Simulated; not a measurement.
Results of a calculation; reference values are marked as such.
The samarium ion Sm2+, configuration [Kr] 4d10 4f6 5p6 6s2 (not the ground configuration). Level of theory: Dirac Kohn-Sham, PBE, spin-unpolarised, spherical densities, point nucleus; open shells fill j = l - 1/2 first (a radial shooting solver on a logarithmic mesh with Libxc functionals).

X-ray form factor f0, the Fourier transform of the density (f0(0) = 60):

| sin(theta)/lambda (1/angstrom) | f0 (electrons) |
|---|---|
| 0.05 | 59.002 |
| 0.1 | 56.480 |
| 0.15 | 53.332 |
| 0.2 | 50.134 |
| 0.25 | 47.053 |
| 0.3 | 44.108 |
| 0.4 | 38.726 |
| 0.5 | 34.146 |
| 0.6 | 30.290 |
| 0.8 | 24.281 |
| 1 | 20.193 |
| 1.25 | 16.991 |
| 1.5 | 14.785 |
| 2 | 11.056 |

Cost: the run behind this took 0.15 s of wall time on one thread (processor not recorded).
